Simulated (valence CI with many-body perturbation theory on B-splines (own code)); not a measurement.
The numbers below are computed, except where a source is named.
**Th X: what each term of the Hamiltonian does**

Level of theory: valence CI with perturbative core correlation (CI+MBPT): three valence electrons over a frozen Dirac-Fock core [Xe] 4f14 5d10, a basis of 8 s, 8 p, 9 d, 9 f, 6 g, 3 h, 2 i functions for each j, with the one-electron correlation potential Σ1 (screened to all orders), the two-electron term Σ2, the three-electron term Σ3, Breit, model QED; selected single and double excitations, second order for the rest, scaled by the run's own slope (own B-spline code, finite nucleus).

No measured levels were compared; by estimate levels hold to about 250 cm⁻¹ or 0.2 % of their energy and the worst to 1 %, as in measured heavy ions of charge 2 to 7; those with d or f electrons hold less well. The list stops below the first excitations out of the core.

Each rung adds one term. CI alone is the Dirac-Coulomb CI over the frozen core; QED comes last and gives the full result, which names the levels. Energies are above (6s^2 6p1/2) J=1/2 on the same rung, in cm⁻¹.

Levels are named by their leading jj configuration (3d3/2^4 stands for four electrons in 3d with j = 3/2), which in mixed levels can hold well under half, so a name can repeat and another be missing. Letters in brackets count levels of one name in rising energy.

```csv
Level,CI alone
(6s^2 6p3/2) J=3/2,85151
(6s 6p1/2^2) J=1/2,146673
(5f5/2 6s^2) J=5/2,182646
(5f7/2 6s^2) J=7/2,187565
(6s 6p1/2 6p3/2) J=3/2 [a],209494
(6s 6p1/2 6p3/2) J=5/2,224768
(6s 6p1/2 6p3/2) J=3/2 [b],246274
(6s 6p1/2 6p3/2) J=1/2,258831
(5f5/2 6s 6p1/2) J=5/2 [a],307311
(6s^2 6d3/2) J=3/2,307642
(6s 6p3/2^2) J=5/2,299198
(5f7/2 6s 6p1/2) J=7/2 [a],314275
(5f7/2 6s 6p1/2) J=7/2 [b],320648
(5f5/2 6s 6p1/2) J=5/2 [b],319804
(5f7/2 6s 6p1/2) J=9/2,325799
(5f5/2 6s 6p1/2) J=3/2,327210
```

What do these energies become with core correlation, Breit and QED?

(6s^2 6p3/2) J=3/2 87588 (+2437); (6s 6p1/2^2) J=1/2 151461 (+4788); (5f5/2 6s^2) J=5/2 172962 (-9684); (5f7/2 6s^2) J=7/2 178763 (-8802); (6s 6p1/2 6p3/2) J=3/2 [a] 218925 (+9431); (6s 6p1/2 6p3/2) J=5/2 232402 (+7634); (6s 6p1/2 6p3/2) J=3/2 [b] 250159 (+3884); (6s 6p1/2 6p3/2) J=1/2 256464 (-2368); (5f5/2 6s 6p1/2) J=5/2 [a] 304089 (-3223); (6s^2 6d3/2) J=3/2 309548 (+1906); (6s 6p3/2^2) J=5/2 310151 (+10953); (5f7/2 6s 6p1/2) J=7/2 [a] 311544 (-2730); (5f7/2 6s 6p1/2) J=7/2 [b] 316704 (-3944); (5f5/2 6s 6p1/2) J=5/2 [b] 316922 (-2882); (5f7/2 6s 6p1/2) J=9/2 322933 (-2866); (5f5/2 6s 6p1/2) J=3/2 324651 (-2559).

How does the ionisation energy move along the ladder, and which term matters most?

CI alone 132.52, + Σ1 134.66, + Σ2 134.21, + Σ3 134.19, + Breit 134.00, + QED 134.00 eV. The largest step is Σ1, 2.14 eV. NIST lists 133 ± 2.2 eV (theoretical).

The calculation behind this took 3.3 min of wall time on one thread of Intel Xeon at 2.3 GHz. The host was shared with other jobs.
